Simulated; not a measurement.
A set of 12 reactions (hydrogenolysis), with CCSD(T)/CBS values in kJ/mol:

```
                                                     reaction      ΔE
            `N[SiH2][S][GeH3]` + H₂ → `[SiH3][S][GeH3]` + NH₃    35.5
                 `Cl[SiH2][ZnH]` + H₂ → `[ZnH2]` + `[SiH3]Cl`     2.5
    `[CH3][SnH]([OH])[AlH2]` + H₂ → `[CH3][SnH2][AlH2]` + H₂O     1.3
   `F[SiH]([SiH3])O[SiH3]` + H₂ → `F[SiH2][SiH3]` + `O[SiH3]`   109.4
                         `BN[SiH2]Cl` + H₂ → `BN[SiH3]` + HCl    87.6
                        `OC1(O)CB1F` + H₂ → `OC1(O)BC1` + H–F    87.0
                            `NCC(O)=S` + H₂ → `CC(O)=S` + NH₃  -100.1
`C[CH2][Al]([NH2])[NH2]` + H₂ → `[CH3][Al]([NH2])[NH2]` + CH₄   -86.3
                              `C#CB(C)F` + H₂ → `C#CBF` + CH₄   -11.9
                            `FC=C(F)F` + H₂ → `C=C(F)F` + H–F  -143.0
                        `FC[SiH2]Br` + H₂ → `C[SiH2]Br` + H–F  -144.0
                      `CCC(C)C(=O)O` + H₂ → `CCCC(=O)O` + CH₄   -62.4
```

Isolated molecules relaxed with PBE0-D4/def2-TZVP; ΔE leaves out vibrations. CBS: MP2 limit from def2 TZ/QZ plus the TZ coupled-cluster correction, frozen cores. This one scheme is used for every species. Functionals use def2-TZVPP. B3LYP here is the variant with VWN-RPA as its local correlation; programs differ in this. Elements past krypton have def2 core potentials. For Br, Ge, Sn outer-core shells are correlated without core-valence functions, which leaves a few kJ/mol of doubt a bond. Scalar relativity is left out up to krypton. Each species was taken in one conformer, which may not be the lowest.

Question: Give the mean, mean absolute and largest difference (level minus CCSD(T)/CBS, kJ/mol) for: PBE-D4, PBE0-D4, B3LYP-D4, B2PLYP, r2SCAN, PBE0, HF/def2-TZVPP, CCSD/def2-TZVPP, CCSD(T)/def2-TZVPP, HF/def2-QZVPP, MP2/def2-QZVPP, HF/CBS(def2), MP2/CBS(def2), CCSD/CBS(def2). (Best estimate.)

Answer: The calculation gave: 
```
             level   mean  mean absolute  largest
            PBE-D4    4.2            6.8     19.8
           PBE0-D4    0.0            4.5     10.3
          B3LYP-D4    2.6            5.1     15.2
            B2PLYP   -1.8            5.6    -10.2
            r2SCAN    3.3            5.2     15.9
              PBE0   -3.6            6.5    -16.0
     HF/def2-TZVPP  -12.7           13.5    -27.0
   CCSD/def2-TZVPP   -4.7            4.9    -10.8
CCSD(T)/def2-TZVPP   -1.3            3.1     -6.9
     HF/def2-QZVPP  -12.4           13.3    -27.3
    MP2/def2-QZVPP    1.8            4.2      7.7
      HF/CBS(def2)  -12.3           13.2    -27.4
     MP2/CBS(def2)    2.2            4.9     10.1
    CCSD/CBS(def2)   -3.4            3.4     -4.7
```

The largest T1 diagnostic in the set is 0.017, for `CC(O)=S` (customary mark 0.02).

CCSD(T)/CBS is a level of theory with its own doubt, and the functionals carry their triple-zeta basis error, so these figures describe this set and don't rank the functionals.

Wall-clock times of runs on species here (2 to 17 atoms): CCSD(T)/def2-QZVPP single point (7 runs), 0.15 to 24 s each on 2 threads; PBE-D4/def2-TZVPP single point (32 runs), 0.1 to 10 s each on 2 to 4 threads, plus one NVIDIA H100 GPU for 2 of the runs; B3LYP-D4/def2-TZVPP single point (32 runs), 0.1 to 15 s each on 2 to 4 threads, plus one NVIDIA H100 GPU for 2 of the runs; PBE0-D4/def2-TZVP relaxation (32 runs), 0.15 s to 3.9 min each on 2 to 4 threads, plus one NVIDIA H100 GPU for 2 of the runs; CCSD(T)/def2-TZVPP single point (30 runs), 0.1 s to 4.8 min each on 2 to 4 threads, plus one NVIDIA H100 GPU for 2 of the runs; PBE0-D4/def2-TZVP vibrational analysis (28 runs), 0.15 s to 6.4 min each on 2 to 4 threads. They ran on various AMD EPYC and Arm Neoverse processors (where recorded). Some hosts and some GPUs were shared with other jobs. The program was a development build.
